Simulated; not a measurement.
One composition, many first guesses: C4H6Si. Multiplicity 1 throughout.

Calculation: B3LYP (VWN5)-D3(BJ)/def2-TZVP, restricted as run.

```json
[
 {"": "A", "start": "C=C[C@H]1[C][SiH2]1", "first stationary point": "minimum", "final structure": "C1[C@H]2[C@@H]3[SiH2][C@@]123", "point group": "C1", "ΔE (kcal/mol)": "55.6"},
 {"": "B", "start": "C1=CC[Si]C1", "first stationary point": "minimum", "final structure": "same bonds", "point group": "C2v", "ΔE (kcal/mol)": "0.0"},
 {"": "C", "start": "[CH]C(=C)C=[SiH2]", "first stationary point": "minimum", "final structure": "[SiH2]=CC1=CC1", "point group": "Cs", "ΔE (kcal/mol)": "48.5"},
 {"": "D", "start": "C#C[Si]CC", "first stationary point": "minimum", "final structure": "same bonds", "point group": "C1", "ΔE (kcal/mol)": "24.0"},
 {"": "E", "start": "C#C/C=[SiH]/C", "first stationary point": "minimum", "final structure": "same bonds", "point group": "Cs", "ΔE (kcal/mol)": "20.4"},
 {"": "F", "start": "C=C1CC1=[SiH2]", "first stationary point": "minimum", "final structure": "same bonds", "point group": "Cs", "ΔE (kcal/mol)": "38.8"},
 {"": "G", "start": "C=C[SiH]1C=C1", "first stationary point": "minimum", "final structure": "same bonds", "point group": "Cs", "ΔE (kcal/mol)": "13.2"},
 {"": "H", "start": "[SiH3]C1=CC=C1", "first stationary point": "minimum", "final structure": "same bonds", "point group": "Cs", "ΔE (kcal/mol)": "49.8"},
 {"": "I", "start": "C1=CC[SiH]=C1", "first stationary point": "probably a shallow saddle point (Cs; mode on H; against the end: sorted bond angles differing by up to 8°; C–C–Si–H torsions 180° against 156/157°)", "final structure": "same bonds", "point group": "C1", "ΔE (kcal/mol)": "0.7"},
 {"": "J", "start": "C=C[Si]1=CC1", "first stationary point": "minimum", "final structure": "same bonds", "point group": "Cs", "ΔE (kcal/mol)": "52.0"}
]
```

A symmetric start tends to keep its symmetry and may stop on a saddle point; such points were followed down their imaginary modes. ΔE is the electronic energy of the final structure above the lowest one found. Bonds are judged by distance (1.2 times the sum of covalent radii, 1.32 for bridging hydrogen, 1.5 where pieces are held stiffly; atoms across a flat four-ring of two O, N, S or halogen bridges, and doubly bridged s-block atoms, are not joined). These are local relaxations, not a global search. Each isomer stands in the conformation that its start led to.
